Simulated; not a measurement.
Cf46+, configuration [Kr] 4d10 4f6 (the NIST ground configuration). Method: Dirac Kohn-Sham, PBE, spin-unpolarised, spherical densities, point nucleus; open shells are shared between the two j in proportion to 2j + 1; computed with a radial shooting solver on a logarithmic mesh with Libxc functionals.

Radial electron density D(r) = 4 pi r^2 rho(r):

```
   r/bohr * D(r) (the largest magnitude, 192, reaches the edge; | marks zero)
 0.001831 |                  *
 0.002081 |                    *
 0.002365 |                       *
 0.002688 |                          *
 0.003055 |                             *
 0.003472 |                                *
 0.003914 |                                   *
 0.004449 |                                      *
 0.005056 |                                        *
 0.005747 |                                          *
 0.006531 |                                            *
 0.007423 |                                            *
 0.008437 |                                            *
 0.009589 |                                           *
   0.0109 |                                          *
  0.01239 |                                        *
  0.01408 |                                       *
  0.01587 |                                      *
  0.01804 |                                      *
   0.0205 |                                        *
   0.0233 |                                           *
  0.02649 |                                               *
   0.0301 |                                                  *
  0.03421 |                                                     *
  0.03889 |                                                      *
   0.0442 |                                                     *
  0.05023 |                                                  *
  0.05664 |                                              *
  0.06437 |                                            *
  0.07316 |                                            *
  0.08315 |                                               *
   0.0945 |                                                  *
   0.1074 |                                                    *
   0.1221 |                                                 *
   0.1387 |                                           *
   0.1577 |                                  *
   0.1792 |                             *
   0.2037 |                           *
   0.2297 |                             *
    0.261 |                               *
   0.2967 |                             *
   0.3372 |                       *
   0.3832 |               *
   0.4356 |        *
    0.495 |   *
   0.5626 |*
   0.6395 *
   0.7268 *
   0.8195 *
   0.9314 *
    1.059 *
```

D(r) has 4 maxima, at r = 0.00773, 0.0386, 0.107, 0.265 bohr, and minima at 0.0165, 0.0681, 0.199 bohr, inside which lie 2.11, 10.89, 30.06 electrons.

Time and hardware: the run behind this took 0.12 s (wall time) on one thread (processor not recorded).
